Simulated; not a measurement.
Ideal-gas functions of H4O3SiTe (`O[Si](O)(O)[TeH]`) at 500 K and 1 bar, from a frequency run at PBE0-D4/def2-TZVP.

Molar mass 207.72 g/mol, point group C1 (symmetry number 1), electronic degeneracy 1, moments of inertia 129.106, 465.027, 476.709 u Å². Harmonic wavenumbers (cm⁻¹, unscaled): 98, 105, 168, 193, 220, 250, 313, 327, 351, 441, 556, 793, 816, 827, 859, 979, 1006, 2153, 3921, 3933, 3934.

Use S(trans) = R[1.5 ln M + 2.5 ln T − 1.1517]; rotational temperatures θ = 24.2544 K / I; S(rot) = R[ln(√π/σ · √(T³/θAθBθC)) + 1.5]; for each mode x = 1.438777 ν̃/T, S = R[x/(eˣ − 1) − ln(1 − e⁻ˣ)] and H = RT x/(eˣ − 1); 1 cm⁻¹ = 0.0119627 kJ/mol; R = 8.31446 J/(mol·K).

Task: By hand: the entropy, in J/(mol·K).

Result: Translation 186.2. Rotation: θ = 0.1879, 0.0522, 0.0509 K, giving 126.3. Vibration, mode by mode: 18.87, 18.30, 14.44, 13.31, 12.25, 11.23, 9.46, 9.12, 8.58, 6.87, 5.24, 3.05, 2.90, 2.83, 2.63, 2.00, 1.88, 0.12, 0.00, 0.00, 0.00, in all 143.1. Electronic 0.0. Sum 455.6 J/(mol·K).

Task: By hand: H − E and G − E in kJ/mol, counted from the electronic energy.

Result: Zero-point energy ½ × 22243 × 0.0119627 = 133.0; thermal vibration 36.1; translation, rotation and pV give 4 RT = 16.6. H − E = 185.7 kJ/mol, and G − E = 185.7 − 500 × 455.6/1000 = -42.1 kJ/mol.

Vibration gives 31 % of the entropy, 37.2 J/(mol·K) of it from the modes under 150 cm⁻¹: soft modes count most, and the harmonic formula is weakest for them. The sum counts one conformer and one mirror image; others add a mixing term.

Wall times of runs on this molecule (9 atoms): PBE0-D4/def2-TZVP relaxation, 97 s; PBE0-D4/def2-TZVP vibrational analysis, 2.9 min. They ran on 4 threads (processor not recorded). The program was a development build.
